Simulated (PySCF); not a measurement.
Isomers of C7H11NO2, mass 141.079 u with the commonest isotopes. Level of theory: PySCF, PBE0-D3(BJ)/def2-SVP geometry optimisation, gas phase. One conformer each, none proved a minimum here; rigid rotors.

Question: Order these by rotational constant A, largest first.
A. `[CH2:1]=[CH:2]/[C:3](=[CH:4]/[NH:5][C:6]([CH3:7])=[O:8])[O:9][CH3:10]` with C1–C2–C3–C4 171°, C3–C4–N5–C6 -179°, C4–N5–C6–C7 -177°, C2–C3–O9–C10 -80°
B. `[CH2:1]=[CH:2][CH2:3][NH:4][C:5](=[O:6])/[CH:7]=[CH:8]/[O:9][CH3:10]` with C1–C2–C3–N4 124°, C2–C3–N4–C5 119°, C3–N4–C5–O6 2°, N4–C5–C7–C8 -179°, C7–C8–O9–C10 0°
C. `[CH3:1][C:2](=[O:3])[NH:4][C:5]1=[CH:6][CH2:7][CH2:8][CH2:9][O:10]1` with C1–C2–N4–C5 177°, C2–N4–C5–C6 6°, C5–C6–C7–C8 11°, C6–C7–C8–C9 -41°, C7–C8–C9–O10 61°, C8–C9–O10–C5 -47°

Answer: B (3945 MHz), C (3327 MHz), A (2854 MHz).

Question: Order these by out-of-plane moment Σ m c² = (Ia + Ib − Ic)/2, smallest first.
A. `[CH3:1][C:2](=[O:3])[NH:4][C:5]1=[CH:6][CH2:7][CH2:8][CH2:9][O:10]1` with C1–C2–N4–C5 177°, C2–N4–C5–C6 6°, C5–C6–C7–C8 11°, C6–C7–C8–C9 -41°, C7–C8–C9–O10 61°, C8–C9–O10–C5 -47°
B. `[CH2:1]=[CH:2][CH2:3][NH:4][C:5](=[O:6])/[CH:7]=[CH:8]/[O:9][CH3:10]` with C1–C2–C3–N4 124°, C2–C3–N4–C5 119°, C3–N4–C5–O6 2°, N4–C5–C7–C8 -179°, C7–C8–O9–C10 0°
C. `[CH2:1]=[CH:2]/[C:3](=[CH:4]/[NH:5][C:6]([CH3:7])=[O:8])[O:9][CH3:10]` with C1–C2–C3–C4 171°, C3–C4–N5–C6 -179°, C4–N5–C6–C7 -177°, C2–C3–O9–C10 -80°

Answer: A (10.84 u·Å²), C (18.80 u·Å²), B (19.29 u·Å²).

Question: Order these by radius of gyration √(Σ m r²/M), largest first.
A. `[CH2:1]=[CH:2][CH2:3][NH:4][C:5](=[O:6])/[CH:7]=[CH:8]/[O:9][CH3:10]` with C1–C2–C3–N4 124°, C2–C3–N4–C5 119°, C3–N4–C5–O6 2°, N4–C5–C7–C8 -179°, C7–C8–O9–C10 0°
B. `[CH2:1]=[CH:2]/[C:3](=[CH:4]/[NH:5][C:6]([CH3:7])=[O:8])[O:9][CH3:10]` with C1–C2–C3–C4 171°, C3–C4–N5–C6 -179°, C4–N5–C6–C7 -177°, C2–C3–O9–C10 -80°
C. `[CH3:1][C:2](=[O:3])[NH:4][C:5]1=[CH:6][CH2:7][CH2:8][CH2:9][O:10]1` with C1–C2–N4–C5 177°, C2–N4–C5–C6 6°, C5–C6–C7–C8 11°, C6–C7–C8–C9 -41°, C7–C8–C9–O10 61°, C8–C9–O10–C5 -47°

Answer: A (2.920 Å), B (2.580 Å), C (2.383 Å).

```
             SMILES  point group  Ia (u·Å²)  Ib (u·Å²)  Ic (u·Å²)      κ  μa (D)  μb (D)  μc (D)
   CC(=O)NC1=CCCCO1           C1     151.92     660.34     790.59  -0.91    1.09    3.04    0.10
  C=CCNC(=O)/C=C/OC           C1     128.09    1093.82    1183.34  -0.98    0.68    4.32    0.81
C=C/C(=C/NC(C)=O)OC           C1     177.10     780.98     920.48  -0.91    0.64    3.18    0.17
```

Cost: 3 timed runs behind this (PBE0-D3(BJ)/def2-SVP geometry optimisation; inputs of 21 atoms) took 3.2 to 6.3 min of wall time each, on one thread of Arm Neoverse N1 or Intel Xeon Platinum 8488C (where recorded). Some hosts were shared with other jobs.
